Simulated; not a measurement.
The numbers below are computed, except where a source is named.
Problem. Coulomb parameter of the 4f shell of the neodymium ion Nd2+ in the model configuration [Xe] 4f2.5 6s1.5, as a second difference U = [E(n + 0.25) + E(n - 0.25) - 2 E(n)] / (0.25)^2 with all orbitals relaxed. "Bare": the charge of the atom changes with n. "Screened": the 6s shell takes up the change at fixed total charge, which measures U(4f,4f) + U(6s,6s) - 2 U(4f,6s). Code: a radial shooting solver on a logarithmic mesh with Libxc functionals. Model: scalar-relativistic Kohn-Sham, PBE, spin-unpolarised, spherical densities, finite nucleus; Fermi nuclear charge, rms radius 4.9123 fm. Estimate both.

Solution. U(bare) = 17.522 eV, U(screened by 6s) = 7.726 eV, against the Slater integral F0(4f,4f) = 26.773 eV with frozen orbitals.

Cost: 5 timed runs behind this took 0.1 s of wall time each, on one thread (processor not recorded).
